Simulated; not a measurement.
A set of 12 reactions (ligand exchange), with CCSD(T)/CBS values in kJ/mol:

```
                                                                      reaction      ΔE
`[BH2][AlH][CH2][SiH3]` + `FC([SiH3])S` → `BSC(F)[SiH3]` + `[AlH2][CH2][SiH3]`  -125.4
          `[BH2][AlH][CH2][SiH3]` + `NC(F)S` → `BNC(F)S` + `[AlH2][CH2][SiH3]`  -168.6
                               `OC[B](Cl)[GeH3]` + H–F → `[F][GeH3]` + `OCBCl`   -57.8
                       `CBO[SiH](N)F` + `OC=[Se]` → `CBOC=[Se]` + `N[SiH](O)F`    11.1
                          `C[SiH](F)[SiH2]N` + HCl → `C[SiH](F)Cl` + `N[SiH3]`  -126.0
                      `CO[SiH2][AlH][CH3]` + H–F → `CO[SiH2]F` + `[CH3][AlH2]`  -161.0
        `C[SiH2][GeH2][F]` + `[SiH3][TeH]` → `C[SiH2][Te][SiH3]` + `[F][GeH3]`   -56.7
             `N#[C][Al]([F])[F]` + `O[SiH3]` → `[F][Al]([F])[O][SiH3]` + `C#N`   -97.3
                           `C[O][AlH2]` + `CB(N)F` → `CB(F)[NH][AlH2]` + CH₃OH    42.3
                  `C[SiH2][GeH3]` + `[NH2][SnH3]` → `C[SiH2][NH][SnH3]` + GeH₄   -48.5
`[NH2][Al]([F])[NH][SiH3]` + `O[SiH]` → `[SiH]O[SiH3]` + `[NH2][Al]([NH2])[F]`   -36.5
                  `C[SiH2]OC(F)(F)F` + `B[SeH]` → `B[Se][SiH2]C` + `OC(F)(F)F`    32.9
```

Computed with an electronic-structure code on PBE0-D4/def2-TZVP structures; ΔE is electronic, products minus reactants. CBS: MP2 limit from def2 TZ/QZ plus the TZ coupled-cluster correction, frozen cores. This one scheme is used for every species. Functionals use def2-TZVPP. B3LYP here is the variant with VWN-RPA as its local correlation; programs differ in this. def2 core potentials past Kr. For Ge, Se, Sn, Te outer-core shells are correlated without core-valence functions, which leaves a few kJ/mol of doubt a bond. Scalar relativity is left out up to krypton. Each species was taken in one conformer, which may not be the lowest. Close contacts that the SMILES don't draw, and that count in the energies: Al···F 2.01 Å in `CB(F)[NH][AlH2]`.

Give the mean, mean absolute and largest difference (level minus CCSD(T)/CBS, kJ/mol) for: r2SCAN-D4, B3LYP-D4, ωB97X-V, ωB97M-V, r2SCAN, PBE0, MP2/def2-TZVPP, SCS-MP2/def2-TZVPP, CCSD/def2-TZVPP, HF/def2-QZVPP, SCS-MP2/def2-QZVPP, HF/CBS(def2), MP2/CBS(def2), CCSD/CBS(def2). (An estimate is asked.)

Computed: 
| level | mean | mean absolute | largest |
| --- | --- | --- | --- |
| r2SCAN-D4 | 0.8 | 3.7 | -11.4 |
| B3LYP-D4 | 0.8 | 5.3 | -13.4 |
| ωB97X-V | 0.7 | 4.1 | -16.1 |
| ωB97M-V | -1.5 | 4.7 | -12.9 |
| r2SCAN | 0.7 | 4.4 | -13.3 |
| PBE0 | 4.9 | 7.1 | 16.5 |
| MP2/def2-TZVPP | -4.3 | 5.1 | -9.7 |
| SCS-MP2/def2-TZVPP | -4.0 | 6.1 | -15.4 |
| CCSD/def2-TZVPP | 0.6 | 3.6 | -8.2 |
| HF/def2-QZVPP | -6.7 | 17.4 | -46.9 |
| SCS-MP2/def2-QZVPP | -4.8 | 6.4 | -14.8 |
| HF/CBS(def2) | -6.8 | 17.6 | -47.4 |
| MP2/CBS(def2) | -5.1 | 5.2 | -13.5 |
| CCSD/CBS(def2) | -0.1 | 2.7 | -4.7 |

The largest T1 diagnostic in the set is 0.017, for `CBOC=[Se]` (customary mark 0.02).

CCSD(T)/CBS is a level of theory with its own doubt, and the functionals carry their triple-zeta basis error, so these figures describe this set and don't rank the functionals.

Wall-clock times of runs on species here (2 to 14 atoms): PBE0-D4/def2-TZVPP single point (44 runs), 0.15 to 9.5 s each on 2 to 4 threads, plus one NVIDIA H100 GPU for 2 of the runs; r2SCAN-D4/def2-TZVPP single point (44 runs), 0.5 to 9 s each on 2 to 4 threads, plus one NVIDIA H100 GPU for 2 of the runs; B97M-V/def2-TZVPP single point (36 runs), 0.45 to 22 s each on 2 to 4 threads, plus one NVIDIA H100 GPU for one of the runs; MP2/def2-QZVPP single point (33 runs), 3.9 to 40 s each on 2 to 4 threads, plus one NVIDIA H100 GPU for 2 of the runs; CCSD(T)/def2-QZVPP single point (11 runs), 0.75 s to 6.2 min each on 2 to 4 threads, plus one NVIDIA H100 GPU for 2 of the runs; PBE0-D4/def2-TZVP vibrational analysis (35 runs), 1.2 s to 3.5 min each on 2 to 4 threads. They ran on various AMD EPYC, Arm Neoverse and Intel Xeon processors (where recorded). Some hosts and some GPUs were shared with other jobs. The program was a development build.
